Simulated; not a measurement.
Harmonic frequencies (cm⁻¹) at PBE0-D4/def2-TZVP from the program: 43, 75, 129, 257, 332, 376, 442, 500, 576, 664, 736, 745, 801, 915, 990, 1022, 1045, 1289, 1438, 1664, 1900, 1911, 2165, 2192, 3127, 3138, 3213.

Each molecule was computed in one conformer, which needn't be the lowest.

Problem. Which molecule is it?
A. `C=C[SiH2][AlH2]`
B. `[CH3][Al]1[CH2][SiH2]1`
C. `C[CH]1[AlH][SiH2]1`
D. `[AlH2][CH]1C[SiH2]1`

Solution. A.

Wall times of runs on species here: PBE0-D4/def2-TZVP vibrational analysis (4 runs), 3.4 to 3.7 min each. They ran on 2 threads of Arm Neoverse V1. Shared hosts; development build.
